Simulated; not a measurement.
BH₆NOSi (`NB[SiH2]O`). Charge 0, multiplicity 1.

```json
{"atom": "N1", "x (Å)": "-0.1322", "y (Å)": "0.4335", "z (Å)": "1.8455"}
{"atom": "B2", "x (Å)": "0.2980", "y (Å)": "0.6418", "z (Å)": "0.5445"}
{"atom": "Si3", "x (Å)": "-0.4060", "y (Å)": "-0.4749", "z (Å)": "-0.9826"}
{"atom": "O4", "x (Å)": "0.8018", "y (Å)": "-1.0431", "z (Å)": "-1.9706"}
{"atom": "H5", "x (Å)": "0.1850", "y (Å)": "0.9830", "z (Å)": "2.6280"}
{"atom": "H6", "x (Å)": "-0.7881", "y (Å)": "-0.2848", "z (Å)": "2.1064"}
{"atom": "H7", "x (Å)": "1.0975", "y (Å)": "1.5227", "z (Å)": "0.3682"}
{"atom": "H8", "x (Å)": "-1.3949", "y (Å)": "0.3233", "z (Å)": "-1.7749"}
{"atom": "H9", "x (Å)": "-1.1190", "y (Å)": "-1.6968", "z (Å)": "-0.5119"}
{"atom": "H10", "x (Å)": "1.4578", "y (Å)": "-0.4047", "z (Å)": "-2.2527"}
```

List the harmonic frequencies (cm⁻¹, unscaled) at PBE0-D4/def2-TZVP. (Estimate.)

Computed: 61, 136, 197, 255, 441, 599, 624, 663, 730, 822, 872, 906, 911, 926, 954, 1150, 1370, 1649, 2157, 2196, 2568, 3594, 3685, 3925.

Is this a minimum?

Yes, all 24 modes are real.

Give the ideal-gas thermochemistry at 298.15 K and 1 bar (rigid rotor, harmonic oscillator; point group C1, symmetry number 1).

Zero-point energy 187.8 kJ/mol; H(298) − E = 207.4 kJ/mol; entropy 329.3 J/(mol·K), of which translation 162.7, rotation 106.5, vibration 60.1; G(298) − E = 109.2 kJ/mol. Modes under 100 cm⁻¹ are hindered rotations or soft bends, so the harmonic entropy is rough.

Wall-clock times of runs on this molecule (10 atoms): PBE0-D4/def2-TZVP relaxation, 27 s; PBE0-D4/def2-TZVP vibrational analysis, 88 s. They ran on 2 threads of AMD EPYC 9R14. The hosts were shared, so the times are rough. The program was a development build.
